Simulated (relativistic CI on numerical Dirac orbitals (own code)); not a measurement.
Sensitivity of the levels of Rn⁴⁸⁺ to α and to the nuclear radius

Computed by Dirac-Coulomb-Breit CI, separate exchange-only KLI orbitals for each configuration, derivatives by finite differences, unscaled Slater integrals, QED left out (own radial code, finite nucleus).

Configuration list (outside the closed core [Ar] 3d10): 4s2.4p6.4d2, 4s2.4p6.4d.4f, 4s2.4p5.4d3, 4s.4p6.4d2.4f, 4s2.4p6.4f.5s, 4s2.4p6.4f2, 4s.4p6.4f3, 4p6.4d4, 4p5.4d5. Double excitations out of closed p, d and f shells are left out; levels of such configurations are missing from the list, as are those of other unlisted configurations, and high levels can miss mixing partners.

With x = (α/α₀)² − 1 an excitation energy changes as ω = ω₀ + qx; K = 2q/ω₀ is the relative enhancement. Terms are leading LS components, so labels can repeat. The field-shift factor is F = δν/δ⟨r²⟩ for the transition from the lowest level.

Lowest level 4s2.4p6.4d2 3F_2.

```
            Level  ω₀ (cm⁻¹)  q (cm⁻¹)  F (GHz/fm²)
 4s2.4p6.4d2 3P_0      87164      7224        0.747
 4s2.4p6.4d2 3F_3     324623    346900         17.7
 4s2.4p6.4d2 3P_2     364848    346300         18.2
 4s2.4p6.4d2 3P_1     380087    348700         18.5
 4s2.4p6.4d2 1G_4     382167    349800         18.6
 4s2.4p6.4d2 3F_4     682629    691700         35.8
 4s2.4p6.4d2 1D_2     712828    695900         36.4
 4s2.4p6.4d2 1S_0     802026    692400         36.1
4s2.4p5.4d3 3D°_2    1619109    109000         24.9
4s2.4p5.4d3 5D°_1    1641481    122900         26.8
4s2.4p5.4d3 5D°_0    1656822    109900         27.7
4s2.4p5.4d3 3F°_3    1670213    107200           24
4s2.4p5.4d3 5F°_3    1899789    447900         41.3
4s2.4p5.4d3 5S°_2    1924927    452900         41.4
4s2.4p5.4d3 5G°_4    1928207    451600         40.8
4s2.4p5.4d3 3F°_2    1948811    457300         44.3
4s2.4p5.4d3 5D°_1    1956069    452400           43
4s2.4p5.4d3 3G°_5    1965657    452200         40.7
4s2.4p5.4d3 3G°_3    1969317    452300           44
4s2.4p5.4d3 3P°_0    1969392    445400         43.2
4s2.4p5.4d3 3F°_4    1970922    448400         43.9
4s2.4p5.4d3 3H°_6    1974583    443900         39.3
4s2.4p5.4d3 3G°_4    2005665    450400         42.8
```

At this charge energies of transitions that change n are usually good to better than 1 %, and those within a shell (Δn = 0) to a few per cent.

(1) Which transition from the lowest level has the largest |K|?

## Answers

(1) 4s2.4p6.4d2 3F_3 at 324623 cm⁻¹, K = 2.14.
